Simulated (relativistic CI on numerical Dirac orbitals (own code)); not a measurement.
## Electric-dipole transitions in Hs¹¹⁺

These numbers are calculated, not measured: Dirac-Coulomb-Breit CI, KLI orbitals optimised for each configuration, a model potential for QED, unscaled Slater integrals (own radial code, finite nucleus).

CI space (outside the closed core [Xe] 4f14): 5d10 5f11 6s2 6p6, 5d10 5f13 6s2 6p4, 5d10 5f12 6s2 6p5, 5d10 5f11 6s2 6p5 6d, 5d10 5f13 6s 6p5, 5d10 5f13 6p6, 5d10 5f12 6s 6p6, 5d10 5f12 6s2 6p4 6d, 5d10 5f12 6s2 6p4 7s, 5d10 5f11 6s2 6p5 6f, 5d10 5f11 6s 6p6 6d, 5d10 5f11 6s2 6p5 7s, 5d10 5f12 6s2 6p4 7p, 5d10 5f10 6s2 6p6 7s, 5d9 5f12 6s2 6p6, 5d10 5f9 6s2 6p6 7s2, 5d10 5f12 6p6 7s. Levels of other configurations are missing.

```tsv
λ vac (nm)	Lower	Upper	A (s⁻¹)	E lower (cm⁻¹)	E upper (cm⁻¹)
18.019	5d10 5f13 6s2 6p4 4G°_11/2 [2]	5d10 5f12 6s2 6p4 6d 4F_9/2 [391]	2.24e+10	782	555754
18.092	5d10 5f13 6s2 6p4 2G°_9/2 [1]	5d10 5f12 6s2 6p4 6d 4G_11/2 [376]	5.57e+09	0	552718
18.102	5d10 5f13 6s2 6p4 2G°_9/2 [1]	5d10 5f12 6s2 6p4 6d 2F_7/2 [373]	1.14e+10	0	552426
18.134	5d10 5f13 6s2 6p4 2G°_9/2 [1]	5d10 5f12 6s2 6p4 6d 4H_11/2 [369]	1.04e+10	0	551445
18.164	5d10 5f13 6s2 6p4 2F°_7/2 [4]	5d10 5f12 6s2 6p4 6d 2D_5/2 [398]	2.70e+10	6231	556758
18.209	5d10 5f13 6s2 6p4 2G°_9/2 [1]	5d10 5f12 6s2 6p4 6d 4G_11/2 [358]	6.32e+09	0	549179
18.224	5d10 5f13 6s2 6p4 4G°_11/2 [2]	5d10 5f12 6s2 6p4 6d 4H_13/2 [361]	1.48e+10	782	549504
18.235	5d10 5f13 6s2 6p4 4G°_11/2 [2]	5d10 5f12 6s2 6p4 6d 4G_11/2 [358]	5.97e+09	782	549179
18.243	5d10 5f13 6s2 6p4 2G°_9/2 [1]	5d10 5f12 6s2 6p4 6d 4F_9/2 [354]	7.09e+09	0	548165
18.316	5d10 5f13 6s2 6p4 2G°_9/2 [1]	5d10 5f12 6s2 6p4 6d 2H_11/2 [343]	1.66e+10	0	545966
18.362	5d10 5f13 6s2 6p4 2G°_9/2 [1]	5d10 5f12 6s2 6p4 6d 2H_11/2 [336]	9.37e+09	0	544605
18.388	5d10 5f13 6s2 6p4 4G°_11/2 [2]	5d10 5f12 6s2 6p4 6d 2H_11/2 [336]	6.01e+09	782	544605
18.450	5d10 5f13 6s2 6p4 4G°_11/2 [2]	5d10 5f12 6s2 6p4 6d 4H_13/2 [326]	2.40e+10	782	542794
18.468	5d10 5f13 6s2 6p4 2F°_7/2 [4]	5d10 5f12 6s2 6p4 6d 4F_7/2 [351]	1.02e+10	6231	547703
18.486	5d10 5f13 6s2 6p4 4G°_11/2 [2]	5d10 5f12 6s2 6p4 6d 4G_11/2 [322]	1.82e+10	782	541737
18.516	5d10 5f13 6s2 6p4 4G°_11/2 [2]	5d10 5f12 6s2 6p4 6d 4G_11/2 [319]	7.11e+09	782	540842
18.518	5d10 5f13 6s2 6p4 2G°_9/2 [1]	5d10 5f12 6s2 6p4 6d 4F_9/2 [316]	2.02e+10	0	540017
18.598	5d10 5f13 6s2 6p4 2F°_7/2 [4]	5d10 5f12 6s2 6p4 6d 4F_9/2 [333]	8.13e+09	6231	543933
23.016	5d10 5f12 6s2 6p5 4H°_13/2 [13]	5d10 5f12 6s2 6p4 6d 4I_15/2 [344]	7.64e+09	111784	546258
24.341	5d10 5f12 6s2 6p5 4I°_15/2 [14]	5d10 5f12 6s2 6p4 6d 4H_13/2 [261]	7.29e+09	113633	524460
```

Terms are leading LS components. Brackets give the number of a level in order of energy, since labels repeat. The list gives strong lines, with weight on those to low levels, without lines whose two gauges differ by over a factor of 2.5, among the lowest 400 of 9932 levels, so that lines to higher ones, which can be the strongest, are missing. Levels whose partners in the same complex of configurations lie outside the list can be far off, and so can their lines. Rates are taken at the computed energies, electric ones in the length gauge.

At this charge transitions that keep the count of f electrons are usually good to a few per cent. Levels and lines within the n = 5 or 6 shells can be off by up to 10 % or somewhat more, and those that change n by about 2 %, since core polarisation is missing. Levels that differ in their count of f electrons can be misplaced by several ten thousand cm⁻¹, since the correlation energy of f electrons is missing or only estimated; rates across such gaps can be off by orders of magnitude. The computed lowest level isn't the tabulated ground level, which NIST ASD gives as 5f11 4I°15/2; for such ions that label comes from theory and may be the wrong one.

LS names give the leading component of a level, which can be under half, so a name can repeat, a term be missing and a line seem to break the LS rules.

Timing: the run behind this took 34 s of wall time on one thread (processor not recorded).
